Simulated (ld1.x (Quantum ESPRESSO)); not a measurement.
Pseudopotential generation for Sm: PAW, revPBE, scalar-relativistic.

samarium (Sm), PAW, made with ld1.x (Quantum ESPRESSO) 7.5 (revPBE, scalar-relativistic). Core [Kr] 4d10, reference 4f6 5s2 5p6 5d0 6s2 6p0. Waves: 5s (bound): rcut 1.80, rcutus 2.50 bohr; 6s (bound): rcut 1.80, rcutus 2.50 bohr; 5p (bound): rcut 2.45, rcutus 3.40 bohr; 6p (bound, empty): rcut 2.45, rcutus 3.40 bohr; 5d (bound, empty): rcut 2.65, rcutus 3.35 bohr; 5d channel at 1.2 Ry: rcut 2.65, rcutus 3.35 bohr; 4f (bound): rcut 1.00, rcutus 1.05 bohr; 4f channel at 1 Ry: rcut 1.00, rcutus 1.05 bohr. Local part: all-electron potential smoothed inside 1.55 bohr (lloc = -1). Core correction: a·sin(br)/r model core, default radius (ld1.x builds one for every PAW set, though the input has nlcc=.false.). Augmentation charge: PSQ, inside the norm-conserving radii.

Results:

- Configuration tests: test run stopped at test 6 of 7 (negative rho), 2 before it not solved; not counted: 4f5 5s2 5p6 5d0 6s0 6p0 (solver errors, printed error -1652 eV); 4f4 5s2 5p6 5d0 6s0 6p0 (solver errors, printed error -1132 eV)
- Lowest eigenvalue of the overlap operator: -0.99 (d channel); it is negative, so in a basis up to 400 Ry S is not positive definite and the file is unfit for use
- Density cutoff estimated by the generator: 593 Ry

The ghost test of this file was not conclusive. Its overlap operator is not positive definite in a basis up to 400 Ry (lowest eigenvalue p -0.88, d -0.99), so the file is unfit for use: the generalised eigenproblem breaks down once the basis is large enough, and its test numbers describe a broken file.

Generation and tests took about 3.3 s on one core of a shared server CPU.
